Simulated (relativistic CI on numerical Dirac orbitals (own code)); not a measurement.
**Calculated levels, Tc II**

Method of calculation: Dirac-Coulomb-Breit CI, orbitals from a KLI potential per configuration, a model potential for QED, valence Slater integrals scaled by 0.85, P86 correlation estimate, and configurations built on the next ion tied to the tabulated ionisation energy (semi-empirical) (own radial code, finite nucleus).

Configurations in the expansion (outside the closed core [Kr]): 4d5.5s, 4d6, 4d5.5p, 4d5.5d, 4d5.6s, 4d5.4f, 4d5.5f, 4d4.5s2, 4d4.5s.5p, 4d3.5s.5p2, 4d5.6p, 4d4.5s.4f, 4d4.5p2, 4d5.7s, 4d3.5s2.5p, 4d5.6d, 4d5.7p, 4d5.5g, 4d5.7d, 4d4.5s.6p, 4d5.6f, 4d4.5s.6s, 4d4.5s.7s, 4d4.5s.6d. Levels of other configurations are missing.

```
No.  Configuration  Term  J  E (cm⁻¹)   %  Landé g  Lifetime (s)
  1         4d5.5s    7S  3       0.0  99    2.000              
  2            4d6    5D  4    7876.3  94    1.499              
  3            4d6    5D  3    8522.3  94    1.500      1.02e+02
  4            4d6    5D  2    8925.4  93    1.500      2.17e+02
  5            4d6    5D  1    9183.0  93    1.500      6.13e+02
  6            4d6    5D  0    9307.5  93                       
  7         4d5.5s    5S  2   13754.0  96    1.996              
  8            4d6    3P  2   20977.1  85    1.482      1.08e+00
  9            4d6    3H  4   21299.4  34    1.025      3.31e+00
 10            4d6    3H  6   21524.8  87    1.182      4.64e+01
 11            4d6    3H  5   21534.3  65    1.092      8.66e+01
 12         4d5.5s    5G  2   21733.0  97    0.342              
 13         4d5.5s    5G  3   21797.3  98    0.920              
 14         4d5.5s    5G  4   21867.7  98    1.152              
 15         4d5.5s    5G  5   21920.6  95    1.259              
 16         4d5.5s    5G  6   21924.8  89    1.315              
 17            4d6    3F  3   22185.0  63    0.983      2.46e+00
 18            4d6    3H  4   22432.6  52    1.011      2.32e+00
 19            4d6    3F  2   22641.6  92    0.672      4.30e+00
 20            4d6    3P  1   22822.4  76    1.382      8.33e-01
 21            4d6    3G  5   23103.2  55    1.149      1.87e+01
 22            4d6    3P  0   23162.4  72               9.64e-01
 23            4d6    3G  4   23523.1  55    1.062      6.43e+00
 24            4d6    3G  3   23551.9  52    0.859      4.84e+00
 25         4d5.5s    5P  3   24011.5  59    1.544              
 26         4d5.5s    5P  2   24301.5  59    1.608              
 27         4d5.5s    5P  1   24604.7  57    1.750              
 28            4d6    3D  1   24790.6  39    1.270              
 29            4d6    3D  2   24827.1  48    1.342              
 30            4d6    3D  3   25049.5  50    1.411              
 31         4d5.5s    5D  4   26578.2  91    1.495              
 32         4d5.5s    5D  0   26707.1  92                       
 33         4d5.5s    5D  1   26891.6  82    1.595              
 34         4d5.5s    5D  2   27094.2  74    1.555              
 35         4d5.5s    5D  3   27128.9  71    1.525              
 36            4d6    1G  4   27580.5  81    1.005              
 37            4d6    1S  0   28041.8  66                       
 38            4d6    1I  6   28240.7  96    1.002              
 39         4d5.5s    3G  3   32112.4  73    0.778              
 40         4d5.5s    3G  5   32172.7  72    1.159              
 41         4d5.5s    3G  4   32217.7  78    1.056              
 42         4d5.5s    3I  6   32684.4  97    1.027              
 43         4d5.5s    3I  5   32708.4  86    0.878              
 44            4d6    1D  2   32769.8  40    1.256              
 45         4d5.5s    3I  7   32822.3  99    1.143
```

Energies count from the lowest computed level; lifetimes are radiative, by E1, M1, E2 decay to levels of this space only; some are left blank where a channel outside the calculation adds to the decay or the decay crosses a small, uncertain gap.

The mean weight of the leading LS term, summed over parents, in these 45 levels is 76 %, and that of the leading jj configuration (from the same eigenvectors) 49 %, so LS coupling describes them better.

Configurations that consist of the next ion and one excited electron were tied to the tabulated ionisation energy; Rydberg ones are usually within 1,000 to 3,000 cm⁻¹ and the lowest ones within about 6,000 (9,000 in d shells), while levels on excited terms of the next ion carry the error of that term, and the other configurations can be misplaced by 10,000 cm⁻¹ or more. Rates follow the energies as ν³ (E1, M1) or ν⁵ (E2), so rates, branching and lifetimes can be off by large factors. The fine structure of a lone outer electron comes out too small, for d and f at times inverted, and misplaced configurations move strength between like terms.

LS names give the leading component of a level, which can be under half, so a name can repeat, a term be missing and a line seem to break the LS rules.

Cost: the run behind this took 9.7 s of wall time on one thread (processor not recorded).
